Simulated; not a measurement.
Question: These are the eigenvalues of the occupied orbitals of an atom or ion with whole-number occupations (hartree). All-electron calculation, Dirac Kohn-Sham, PBEsol, spin-unpolarised, spherical densities, point nucleus. Program: a radial shooting solver on a logarithmic mesh with Libxc functionals.

| orbital | eigenvalue |
|---|---|
| 1s1/2 | -4255.759 |
| 2s1/2 | -794.9875 |
| 2p1/2 | -766.4347 |
| 2p3/2 | -625.7632 |
| 3s1/2 | -200.8449 |
| 3p1/2 | -187.9061 |
| 3p3/2 | -155.4948 |
| 3d3/2 | -135.0728 |
| 3d5/2 | -128.4993 |
| 4s1/2 | -51.34532 |
| 4p1/2 | -45.52607 |
| 4p3/2 | -37.07301 |
| 4d3/2 | -27.82478 |
| 4d5/2 | -26.27107 |
| 4f5/2 | -14.11519 |
| 4f7/2 | -13.71046 |
| 5s1/2 | -11.60426 |
| 5p1/2 | -9.34815 |
| 5p3/2 | -7.34637 |
| 5d3/2 | -4.05432 |
| 5d5/2 | -3.75816 |
| 6s1/2 | -2.01864 |
| 6p1/2 | -1.36690 |
| 6p3/2 | -1.03695 |
| 5f5/2 | -0.39911 |
| 7s1/2 | -0.36533 |

Which element is it, and in what charge state? The configuration may be excited. Open shells, if any, fill j = l - 1/2 first.

Answer: Z = 92, uranium, charge +1: U+ in [Rn] 5f3 7s2. The list shows which subshells hold electrons but not how many an open one holds; the 1s level, -4255.8 hartree, gives Z - s = 92.3 by -(Z - s)^2/2, which with screening and relativity narrows Z to a few neighbours, and the depths of the outer levels then fix element, charge and occupations together.

Run time: the run behind this took 0.22 s of wall time on one thread of Arm Neoverse V2. The host was shared with other jobs, which can slow a run.
